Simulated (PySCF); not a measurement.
Spin-state energies of [Ru(NCH)(NH3)5]3+

[Ru(NCH)(NH3)5]3+ holds Ru(III), d5, at total charge +3. The structure is a PBE0-D3(BJ)/def2-SVP, IEF-PCM water geometry optimised for multiplicity 2; coordination octahedral, point group C1, metal–donor distances 2.02–2.10 Å.

The d shell alone is too small an active space for [Ru(NCH)(NH3)5]3+ (an active orbital has only 0.60 squared overlap with the free ion's shell): its levels, fitted parameters, g values and moments show what this model gives and aren't sound predictions.

```
24

Ru    0.0000    0.0000    0.0000
N     0.0084   -0.0265    2.0148
C     0.0176   -0.0501    3.1638
H     0.0271   -0.0717    4.2515
N     0.0239    0.0246   -2.0750
H    -0.9055   -0.0337   -2.5015
H     0.4725    0.8595   -2.4632
H     0.5456   -0.7710   -2.4570
N     2.0978    0.0170    0.0022
H     2.5080    0.9533    0.0361
H     2.4796   -0.4856    0.8087
H     2.5028   -0.4414   -0.8194
N    -2.0988   -0.0124    0.0177
H    -2.5135   -0.9469   -0.0112
H    -2.4675    0.4349    0.8620
H    -2.5142    0.5042   -0.7629
N     0.0086    2.0996   -0.0200
H    -0.0041    2.4868    0.9276
H     0.8285    2.5064   -0.4777
H    -0.8066    2.4998   -0.4930
N    -0.0208   -2.1033    0.0325
H    -0.0382   -2.5329   -0.8962
H     0.8000   -2.4956    0.5021
H    -0.8309   -2.4819    0.5298
```

Method (PySCF 2.14, density fitting): CASSCF(5,5) with orbitals averaged over all microstates of the shell, strongly contracted NEVPT2 on the averaged canonical orbitals; basis x2c-TZVPall on the metal, x2c-SVPall elsewhere; spin-free X2C; IEF-PCM water; spin-orbit coupling by state interaction with the mean-field operator over all roots.

The unrestricted Kohn–Sham energies use the same basis, Hamiltonian, solvent and geometry. All energies are vertical, in cm⁻¹ above the lowest state with 2S+1 = 6; a negative value means that the lower spin is more stable. A dash marks a spin without a sound unrestricted solution.

```json
{"method": "TPSSh", "2S+1 = 4": "–", "2S+1 = 2": "-50861"}
{"method": "B3LYP", "2S+1 = 4": "–", "2S+1 = 2": "-49797"}
```

What do CASSCF and NEVPT2 in the d shell give?


```json
{"method": "CASSCF", "2S+1 = 4": "-10138", "2S+1 = 2": "-29438"}
{"method": "NEVPT2", "2S+1 = 4": "-18441", "2S+1 = 2": "-44801"}
```

How does exact exchange act on the 2S+1 = 2 state?

From TPSSh (10 % exact exchange) to B3LYP (20 %) it moves by +1065 cm⁻¹ against the high-spin state, so more exact exchange favours high spin, the usual trend.

The functionals differ in more than their exact exchange.

The active space of the d orbitals alone lacks metal–ligand bonding pairs, which usually tilts NEVPT2 towards high spin.

Time and hardware: 3 timed runs behind this (inputs of 24 atoms) took 79 s to 5.8 min of wall time each, on one thread of Arm Neoverse N1. The hosts were shared, so the times are rough.
